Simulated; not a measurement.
Geometry optimisation, DFT PBEsol, scalar-relativistic, plane waves, PAW.

input.yaml

```yaml
crystal:
  lattice:
    - [7.398, 0.0, 0.0]
    - [-3.699, 6.406856, 0.0]
    - [0.0, 0.0, 11.0]
  atoms:
    - { symbol: C, position: [0.0, 0.0, 0.0909091] }
    - { symbol: C, position: [0.2222222, 0.1111111, 0.0909091] }
    - { symbol: C, position: [0.0, 0.3333333, 0.0909091] }
    - { symbol: C, position: [0.2222222, 0.4444444, 0.0909091] }
    - { symbol: C, position: [0.0, 0.6666667, 0.0909091] }
    - { symbol: C, position: [0.2222222, 0.7777778, 0.0909091] }
    - { symbol: C, position: [0.3333333, 0.0, 0.0909091] }
    - { symbol: C, position: [0.5555556, 0.1111111, 0.0909091] }
    - { symbol: C, position: [0.3333333, 0.3333333, 0.0909091] }
    - { symbol: C, position: [0.5555556, 0.4444444, 0.0909091] }
    - { symbol: C, position: [0.3333333, 0.6666667, 0.0909091] }
    - { symbol: C, position: [0.5555556, 0.7777778, 0.0909091] }
    - { symbol: C, position: [0.6666667, 0.0, 0.0909091] }
    - { symbol: C, position: [0.8888889, 0.1111111, 0.0909091] }
    - { symbol: C, position: [0.6666667, 0.3333333, 0.0909091] }
    - { symbol: C, position: [0.8888889, 0.4444444, 0.0909091] }
    - { symbol: C, position: [0.6666667, 0.6666667, 0.0909091] }
    - { symbol: C, position: [0.8888889, 0.7777778, 0.0909091] }
    - { symbol: C, position: [0.957696, 0.5698839, 0.2809091] }
    - { symbol: O, position: [1.0871601, 0.5230769, 0.29] }
    - { symbol: O, position: [0.8282318, 0.6166909, 0.29] }
basis:
  ecutwfc: 420.0
kpoints:
  mp_grid: { grid: [2, 2, 1] }
hamiltonian:
  xc: pbesol
scf:
  occupations: { method: fermi_dirac, width: 0.02 }
  lower_state_search: "off"
relax:
  f_tol: 0.03
  max_steps: 60
  adjacent_minimum: "off"
```

Run as:

```bash
$ dft run input.yaml --threads 1 --pin off --max-ram 3072MiB --backend cpu --events-out ev --progress --plain --runs-dir out
```

Q: Where does it end, and by what steps?

A: The run converged. Limits of this set-up: slab without dipole correction, no dispersion correction for a molecule that may bind weakly. After 10 steps the energy has fallen by 1.524 eV; C19 moved furthest, 1.15 Å.

```json
{"step": "0", "energy less start (eV)": "0.0000", "largest force component (eV/Å)": "1.894", "accepted": "yes"}
{"step": "1", "energy less start (eV)": "-0.8613", "largest force component (eV/Å)": "1.341", "accepted": "yes"}
{"step": "2", "energy less start (eV)": "-1.2365", "largest force component (eV/Å)": "1.232", "accepted": "yes"}
{"step": "3", "energy less start (eV)": "-1.4012", "largest force component (eV/Å)": "0.999", "accepted": "yes"}
{"step": "4", "energy less start (eV)": "-1.4879", "largest force component (eV/Å)": "0.447", "accepted": "yes"}
{"step": "5", "energy less start (eV)": "-1.5189", "largest force component (eV/Å)": "0.091", "accepted": "yes"}
{"step": "6", "energy less start (eV)": "-1.5214", "largest force component (eV/Å)": "0.119", "accepted": "yes"}
{"step": "7", "energy less start (eV)": "-1.5231", "largest force component (eV/Å)": "0.064", "accepted": "yes"}
{"step": "8", "energy less start (eV)": "-1.5237", "largest force component (eV/Å)": "0.074", "accepted": "yes"}
{"step": "9", "energy less start (eV)": "-1.5239", "largest force component (eV/Å)": "0.047", "accepted": "yes"}
{"step": "10", "energy less start (eV)": "-1.5240", "largest force component (eV/Å)": "0.006", "accepted": "yes"}
```

```xyz
21
Lattice="7.3980 0.0000 0.0000 -3.6990 6.4069 0.0000 0.0000 0.0000 11.0000" Properties=species:S:1:pos:R:3
C 0.006 0.002 0.818
C 1.230 0.723 0.819
C -1.227 2.138 0.819
C -0.003 2.858 0.818
C -2.460 4.274 0.821
C -1.236 4.994 0.820
C 2.472 0.002 0.820
C 3.696 0.723 0.820
C 1.239 2.138 0.819
C 2.463 2.858 0.819
C 0.006 4.273 0.819
C 1.230 4.994 0.819
C 4.938 0.002 0.819
C 6.162 0.723 0.819
C 3.704 2.138 0.820
C 4.929 2.858 0.821
C 2.472 4.273 0.818
C 3.696 4.994 0.819
C 4.968 3.612 4.239
O 6.114 3.385 4.232
O 3.823 3.839 4.254
```

The run took 74 s on 1 thread of Arm Neoverse V1 (shared host), peak memory 0.62 GiB.
